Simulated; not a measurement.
The same path of BClFH3O (7 atoms, charge 0, multiplicity 1) was run twice with different band settings. Lost on the way: B1–H2, O5–H7. Made: H2–H7.

These are results of an electronic-structure code, RKS PBE-D4/6-31G*, not measurements.

Relaxed end points:

```xyz
7
Properties=species:S:1:pos:R:3
B 0.053 0.057 0.229
H 0.443 0.803 1.086
Cl 1.188 -0.117 -1.226
F -1.278 0.053 -0.082
O 0.215 -1.529 0.960
H 0.808 -2.014 0.337
H -0.683 -1.912 0.827
```

```xyz
7
Properties=species:S:1:pos:R:3
B 0.009 -0.637 -0.882
H 0.282 -0.025 3.047
Cl 1.229 0.343 -1.696
F -1.282 -0.479 -1.203
O 0.408 -1.536 0.057
H -0.364 -2.009 0.430
H 0.463 -0.318 2.378
```

Common settings: movable images 9; climbing image yes; spring 5.0 eV/Å²; optimiser quadratic models (default); start path through a guess of the saddle point; iteration limit 60; end points relaxed.

| run | force threshold |
| --- | --- |
| 1 | 0.05 eV/Å |
| 2 | 0.2 eV/Å |

Task: What does each run give, and how far can it be trusted?

Result: Run 1: converged after 15 iterations, highest image 1.071 eV above the first end. Neighbouring images differ by up to 1.3 eV, so the band resolves the path poorly. A vibrational analysis at the climbing image gives one clearly imaginary mode, 1276i cm⁻¹: a first-order saddle point.
Run 2: converged after 12 iterations, highest image 1.071 eV above the first end. The threshold of 0.2 eV/Å is loose, so the images may lie well off the minimum-energy path. Neighbouring images differ by up to 1.3 eV, so the band resolves the path poorly. Another band between the same ends (9 images) ends at a top of the same energy, where a vibrational analysis finds 1 clearly imaginary mode.
The orbitals stay closed-shell, which can raise the energy where a bond breaks towards radicals; this wasn't checked here.

Wall time of the runs: PBE-D4/6-31G* vibrational analysis, 39 s; PBE-D4/6-31G* relaxation (2 runs, 7 atoms), 49 to 61 s each; PBE-D4/6-31G* path search (2 runs, 7 atoms), 2.8 to 3.4 min each. They ran on one thread of Arm Neoverse V2. Launch command: `dft run input.yaml --threads 1 --pin off --max-ram 2048MiB --backend cpu --events-out ev --progress --plain --runs-dir out`. Each time covers all that its run computed. The hosts were shared, so the times are rough. The program was a development build.
